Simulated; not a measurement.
A nudged elastic band was laid between two geometries of AlF$_{2}$H$_{3}$O$_{2}$ (8 atoms, charge 0, multiplicity 1).

Theory: RKS BHLYP-D4/def2-SVP.

| Property | Result |
| --- | --- |
| movable images | 7 |
| climbing image | yes |
| spring | 5.0 eV/Å² |
| optimiser | quadratic models (default) |
| start path | through a guess of the saddle point |
| force threshold | 0.05 eV/Å |
| iteration limit | 60 |
| end points | relaxed |

Initial state:

```xyz
8
Properties=species:S:1:pos:R:3
Al -0.990 -0.260 -0.334
H -1.101 -1.788 -0.625
F -0.173 0.735 -1.430
F -2.164 0.539 0.512
H 1.166 -0.976 0.916
O 0.610 -0.196 0.829
O 1.493 0.854 0.510
H 1.160 1.092 -0.378
```

Final state:

```xyz
8
Properties=species:S:1:pos:R:3
Al -0.386 0.213 -0.121
H -0.892 -1.982 -0.188
F -0.323 0.140 -1.762
F -1.846 0.367 0.611
H -0.235 -2.012 0.187
O 1.106 0.053 0.795
O 0.908 1.491 0.508
H 1.668 1.729 -0.030
```

Problem. Which bonds break or form, and what moves?

Solution. Bonds broken: Al1–H2, H5–O6. Bonds formed: Al1–O7, H2–H5. AlF2H3O2 becomes AlF2HO2 + H2.

Problem. Give the energies along the band, and the barrier.

Solution. The forces met the threshold. The highest image is number 4 of 0 to 8, 1.26 eV above the first end and 1.16 eV above the last; the last end lies 0.10 eV above the first. The profile has 2 maxima (images 4, 6) with wells between them (image 5): this band takes more than one step, which may be the mechanism or a detour left from its start path. A vibrational analysis at the climbing image gives one clearly imaginary mode, 1331i cm⁻¹: a first-order saddle point. The orbitals stay closed-shell, which can raise the energy where a bond breaks towards radicals; this wasn't checked here.

```
image  path coordinate (Å)  energy (eV)  Al1–H2 (Å)  H5–O6 (Å)  Al1–O7 (Å)
    0                 0.00         0.00        1.56       0.96        2.85
    1                 0.89         0.18        1.56       0.96        2.89
    2                 1.77         0.26        1.57       0.96        2.95
    3                 2.66         0.40        1.58       0.97        2.99
    4                 3.55         1.26        1.74       1.24        2.80
    5                 4.56         0.32        2.12       2.36        2.57
    6                 5.58         0.34        2.16       2.68        2.59
    7                 6.59         0.31        2.22       2.42        2.10
    8                 7.60         0.10        2.25       2.54        1.92
```

Problem. What is the geometry of the highest image?

Solution. 
```xyz
8
Properties=species:S:1:pos:R:3
Al -0.973 -0.026 -0.430
H -0.447 -1.634 -0.035
F -1.386 0.126 -2.013
F -1.917 0.621 0.745
H 0.407 -1.056 0.124
O 0.840 0.088 -0.105
O 1.283 0.856 0.981
H 2.194 1.025 0.733
```

Run time: 4.9 min on 2 threads of Arm Neoverse V1 (shared host), peak memory 0.18 GiB.
